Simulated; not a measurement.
FeCpI(PF3)2 (C5H5F6FeIP2). Charge 0, multiplicity 3. Geometry PBE0-D4/def2-SVP; atoms count from 1.

```csv
atom,x (Å),y (Å),z (Å)
Fe1,0.131,0.098,-0.484
C2,1.986,0.208,0.676
C3,0.955,-0.217,1.559
C4,-0.057,0.766,1.539
C5,0.410,1.865,0.719
C6,1.681,1.526,0.226
H7,2.884,-0.356,0.424
H8,0.931,-1.158,2.110
H9,-0.991,0.750,2.100
H10,-0.120,2.803,0.559
H11,2.281,2.112,-0.468
I12,1.074,-0.519,-2.794
P13,-1.746,0.658,-1.252
F14,-1.862,1.715,-2.419
F15,-2.756,1.360,-0.244
F16,-2.741,-0.430,-1.830
P17,-0.453,-2.225,-0.225
F18,-1.231,-3.138,-1.259
F19,-1.212,-2.690,1.101
F20,0.837,-3.131,-0.039
```

In the def2 sets I takes a core potential; there is no spin–orbit coupling. At PBE0-D4/def2-SVP a singlet of charge 0 lies 0.77 eV below the triplet, each at its own geometry.

Estimate the Mulliken populations from the PBE0/def2-SVP orbitals of the program.


```json
{"atom": "Fe1", "charge (e)": "-0.36", "spin (α − β)": "2.07", "d electrons": "6.61"}
{"atom": "C2", "charge (e)": "0.00", "spin (α − β)": "-0.11", "d electrons": "–"}
{"atom": "C3", "charge (e)": "-0.08", "spin (α − β)": "0.11", "d electrons": "–"}
{"atom": "C4", "charge (e)": "-0.01", "spin (α − β)": "-0.08", "d electrons": "–"}
{"atom": "C5", "charge (e)": "-0.09", "spin (α − β)": "-0.06", "d electrons": "–"}
{"atom": "C6", "charge (e)": "0.05", "spin (α − β)": "0.10", "d electrons": "–"}
{"atom": "H7", "charge (e)": "0.07", "spin (α − β)": "0.00", "d electrons": "–"}
{"atom": "H8", "charge (e)": "0.06", "spin (α − β)": "0.00", "d electrons": "–"}
{"atom": "H9", "charge (e)": "0.06", "spin (α − β)": "0.00", "d electrons": "–"}
{"atom": "H10", "charge (e)": "0.06", "spin (α − β)": "0.00", "d electrons": "–"}
{"atom": "H11", "charge (e)": "0.07", "spin (α − β)": "0.00", "d electrons": "–"}
{"atom": "I12", "charge (e)": "-0.29", "spin (α − β)": "0.03", "d electrons": "–"}
{"atom": "P13", "charge (e)": "1.16", "spin (α − β)": "-0.10", "d electrons": "–"}
{"atom": "F14", "charge (e)": "-0.28", "spin (α − β)": "0.00", "d electrons": "–"}
{"atom": "F15", "charge (e)": "-0.30", "spin (α − β)": "0.00", "d electrons": "–"}
{"atom": "F16", "charge (e)": "-0.29", "spin (α − β)": "-0.01", "d electrons": "–"}
{"atom": "P17", "charge (e)": "1.07", "spin (α − β)": "0.02", "d electrons": "–"}
{"atom": "F18", "charge (e)": "-0.29", "spin (α − β)": "0.01", "d electrons": "–"}
{"atom": "F19", "charge (e)": "-0.31", "spin (α − β)": "0.00", "d electrons": "–"}
{"atom": "F20", "charge (e)": "-0.30", "spin (α − β)": "0.00", "d electrons": "–"}
```
Mulliken values depend strongly on the basis.

Where does the spin sit?

Summed by element: Fe 2.07, C -0.04, H 0.00, I 0.03, P -0.07, F 0.00, of 2 unpaired in all. Largest on single atoms: Fe1 2.07, C3 0.11, C2 -0.11.

And the Mayer bond orders between heavy atoms (over 0.3)?

Fe1–C2 0.45 (2.19 Å); Fe1–C3 0.36 (2.23 Å); Fe1–C4 0.50 (2.14 Å); Fe1–C5 0.47 (2.15 Å); Fe1–C6 0.31 (2.22 Å); Fe1–I12 0.88 (2.57 Å); Fe1–P13 1.19 (2.10 Å); Fe1–P17 0.63 (2.41 Å); C2–C3 1.12 (1.42 Å); C2–C6 1.16 (1.42 Å); C3–C4 1.17 (1.41 Å); C4–C5 1.03 (1.45 Å); C5–C6 1.21 (1.40 Å); P13–F14 1.02 (1.58 Å); P13–F15 0.99 (1.59 Å); P13–F16 1.00 (1.58 Å); P17–F18 1.02 (1.58 Å); P17–F19 0.98 (1.60 Å); P17–F20 1.01 (1.59 Å).
